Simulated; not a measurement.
Species: Po LXVII. Configuration: [Ar].

Method: Dirac Kohn-Sham, exchange-only PBE, spin-unpolarised, spherical densities, finite nucleus; Fermi nuclear charge, rms radius 5.5628 fm; computed with a radial shooting solver on a logarithmic mesh with Libxc functionals.

Energy parts (hartree):
| part | energy |
|---|---|
| total | -17291.1594 |
| kinetic | 21012.8878 |
| electron-nucleus | -39854.1522 |
| Hartree | 1761.4571 |
| exchange | -211.3521 |

Orbitals (lengths in bohr, moments of r in powers of bohr):
\begin{tabular}{lrrrr}
orbital & occ. & eigenvalue (hartree) & <r^2> & small-component weight \\ \hline
1s1/2 & 2 & -3616.151 & 0.0003356 & 1.03e-01 \\
2s1/2 & 2 & -808.3730 & 0.004931 & 2.43e-02 \\
2p1/2 & 2 & -786.6578 & 0.003451 & 2.43e-02 \\
2p3/2 & 4 & -694.9660 & 0.004577 & 2.13e-02 \\
3s1/2 & 2 & -316.9780 & 0.02862 & 9.33e-03 \\
3p1/2 & 2 & -308.6837 & 0.02550 & 9.25e-03 \\
3p3/2 & 4 & -284.6485 & 0.03022 & 8.46e-03 \\
3d3/2 & 0 & -273.5153 & 0.02202 & 8.24e-03 \\
3d5/2 & 0 & -268.0793 & 0.02326 & 8.04e-03 \\
4s1/2 & 0 & -166.2647 & 0.1008 & 4.74e-03 \\
\end{tabular}

The highest occupied level is 3p3/2 at -7745.7 eV. The electron density at the nucleus is 3.206e+06 e/bohr^3.

The calculation behind this took 0.05 s of wall time on one thread (processor not recorded).
